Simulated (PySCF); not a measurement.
# Sg⁷⁷⁺: ionisation energy

Sg⁷⁷⁺ [Ar] 3d10 4s1 (2S) → Sg⁷⁸⁺ [Ar] 3d10 (1S), as a difference of total energies. Computed with PySCF 2.14 in an uncontracted even-tempered set (17 s from 15 bohr⁻², ratio 2.5; 14 p from 20 bohr⁻², ratio 2.5; 7 d from 35 bohr⁻², ratio 2.5; 4 f from 85 bohr⁻², ratio 2.7; 4 g from 130 bohr⁻², ratio 2.7), with scalar relativity by spin-free X2C-1e. Correlated levels: outer shells: [Ne] frozen; virtual orbitals above 40 to 60 times the deepest correlated orbital energy dropped. The calculations carry no spin-orbit coupling.

| method | ionisation energy (eV) |
| --- | --- |
| UHF | 6941.5 |
| LDA | 6953.7 |
| PBE | 6957.0 |
| PBE0 | 6953.3 |
| r2SCAN | 6946.6 |
| B97-3 | 6949.9 |
| TPSSh | 6951.6 |
| MP2 (outer shells) | 6943.3 |
| SCS-MP2 (outer shells) | 6942.9 |

Breit and QED terms and the two-electron picture change are absent.

For comparison: 6950 ± 120 eV (theoretical estimate listed by NIST; NIST Atomic Spectra Database, ionization energies).
